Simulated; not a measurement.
Values are calculated unless marked as measured or tabulated.
Q: Isoelectronic series with 18 electrons, each ion in its NIST ground configuration. Code: a radial shooting solver on a logarithmic mesh with Libxc functionals. Model: Dirac Kohn-Sham, BLYP, spin-unpolarised, spherical densities, finite nucleus; Fermi nuclear charge, rms radius of each element as measured or else 0.836 A^(1/3) + 0.57 fm. Total energies (hartree) and mean radii <r> (bohr) (* marks an orbital that is empty in some or all of the ions):

ion,configuration,E (hartree),4s1/2*,3d5/2*,3d3/2*,3p3/2,3p1/2,3s1/2
In31+,[Ar],-5185.67482,0.6166,0.2757,0.2732,0.3113,0.3031,0.3168
Sb33+,[Ar],-5664.91132,0.5843,0.2617,0.2591,0.2960,0.2876,0.3012
I35+,[Ar],-6167.39565,0.5549,0.2490,0.2463,0.2821,0.2734,0.2869
Cs37+,[Ar],-6693.4979,0.5282,0.2375,0.2348,0.2695,0.2605,0.2737
La39+,[Ar],-7243.6120,0.5038,0.2271,0.2242,0.2579,0.2486,0.2617
Pr41+,[Ar],-7818.1635,0.4814,0.2175,0.2145,0.2472,0.2377,0.2505
Pm43+,[Ar],-8417.5979,0.4607,0.2087,0.2056,0.2373,0.2275,0.2401
Eu45+,[Ar],-9042.3850,0.4415,0.2005,0.1974,0.2282,0.2181,0.2304
Tb47+,[Ar],-9693.1237,0.4237,0.1930,0.1897,0.2197,0.2093,0.2214
Ho49+,[Ar],-10370.2583,0.4072,0.1860,0.1827,0.2118,0.2011,0.2130
Tm51+,[Ar],-11074.4966,0.3917,0.1795,0.1761,0.2045,0.1934,0.2051
Lu53+,[Ar],-11806.3777,0.3772,0.1734,0.1699,0.1976,0.1862,0.1976
Ta55+,[Ar],-12566.7603,0.3636,0.1678,0.1641,0.1911,0.1794,0.1906
Re57+,[Ar],-13356.2875,0.3507,0.1624,0.1587,0.1850,0.1730,0.1839
Ir59+,[Ar],-14175.7812,0.3387,0.1574,0.1536,0.1792,0.1669,0.1776
Au61+,[Ar],-15026.1298,0.3272,0.1527,0.1488,0.1738,0.1611,0.1717
Tl63+,[Ar],-15908.2770,0.3164,0.1483,0.1443,0.1687,0.1556,0.1660
Bi65+,[Ar],-16823.2460,0.3061,0.1441,0.1400,0.1638,0.1504,0.1606
Fr69+,[Ar],-18756.0106,0.2870,0.1364,0.1320,0.1548,0.1406,0.1505

Estimate the row of At67+ ([Ar]).

A: E (hartree) -17772.2241; 4s1/2* 0.2963; 3d5/2* 0.1401; 3d3/2* 0.1359; 3p3/2 0.1592; 3p1/2 0.1454; 3s1/2 0.1554.

Timing: 20 timed runs behind this took 0.05 to 0.06 s of wall time each (median 0.05 s), on one thread (processor not recorded).
